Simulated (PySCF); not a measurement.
Several orderings of computed values.

All species are isolated and taken at one optimised geometry, non-relativistic unless stated. Electronic properties by PySCF.

The conformers computed, where there is a choice (atom-mapped SMILES and torsion angles):
- `[CH2:1]=[CH:2][C@@H:3]1[CH2:4][C@@:5]1([CH3:6])[C:7](=[O:8])[Cl:9]`: C1–C2–C3–C4 -158°, C4–C5–C7–O8 25°
- `[CH3:1][O:2][C@@:3]1([C:4]#[N:5])[CH2:6][CH2:7][O:8]1`: C1–O2–C3–C4 63°
- `[CH3:1][CH2:2][C@@H:3]([O:4][CH3:5])[C@@H:6]([CH3:7])[C:8](=[O:9])[Cl:10]`: C1–C2–C3–O4 -59°, C2–C3–O4–C5 -86°, C2–C3–C6–C7 57°, C3–C6–C8–O9 -30°
- `[CH3:1][O:2][C:3](=[O:4])[c:5]1[cH:6][cH:7][c:8]([SiH3:9])[n:10][n:11]1`: C1–O2–C3–O4 1°, O2–C3–C5–C6 -178°
- `[CH2:1]=[CH:2][CH2:3][P@@:4](=[O:5])([O-:6])[CH:7]([CH3:8])[CH3:9]`: C1–C2–C3–P4 -118°, C2–C3–P4–O5 174°, C3–P4–C7–C8 -175°
- `[CH3:1][C:2](=[O:3])[c:4]1[cH:5][cH:6][cH:7][cH:8][c:9]1[S-:10]`: C1–C2–C4–C5 -179°

The conformers of `N#CCP1(=O)CC[SiH2]CC1` aren't listed.

Problem. Rank by HOMO energy, lowest first (PBE0/pcSseg-1 at GFN2-xTB geometries).
A. `CO[C@@]1(C#N)CCO1`
B. `O([C@@H]([C@H](C(=O)Cl)C)CC)C`
C. `N#CCP1(=O)CC[SiH2]CC1`
D. `C=C[C@@H]1C[C@@]1(C)C(=O)Cl`

Solution. A (-8.32 eV), C (-7.92 eV), B (-7.60 eV), D (-7.49 eV).

Problem. Rank by HOMO–LUMO gap, highest first (PBE0/pcSseg-1 at GFN2-xTB geometries).
A. `N#CCP1(=O)CC[SiH2]CC1`
B. `C=C[C@@H]1C[C@@]1(C)C(=O)Cl`
C. `FC1CC1`
D. `c1(C(OC)=O)ccc(nn1)[SiH3]`
E. `CC[C@@H](OC)[C@@H](C)C(=O)Cl`

Solution. C (9.73 eV), A (8.27 eV), E (6.78 eV), B (6.33 eV), D (4.69 eV).

Problem. Rank by smallest rotational constant, highest first (GFN2-xTB).
A. `FC1CC1`
B. `c1cccc(C(=O)C)c1[S-]`
C. `CC[C@@H](OC)[C@@H](C)C(=O)Cl`
D. `C=C[C@@H]1C[C@@]1(C)C(=O)Cl`
E. `C=CC[P@@](=O)([O-])C(C)C`
F. `COC(=O)c1ccc([SiH3])nn1`
G. `CO[C@@]1(C#N)CCO1`

Solution. A (5.959 GHz), G (1.517 GHz), E (0.936 GHz), D (0.784 GHz), B (0.673 GHz), C (0.607 GHz), F (0.393 GHz).

Run times: 8 timed runs behind this (PBE0/pcSseg-1 NMR shielding; inputs of 9 to 23 atoms) took 6.7 s to 2.3 min of wall time each (median 88 s), on one thread of Arm Neoverse N1 or Intel Xeon Platinum 8375C (where recorded). Some hosts were shared with other jobs.
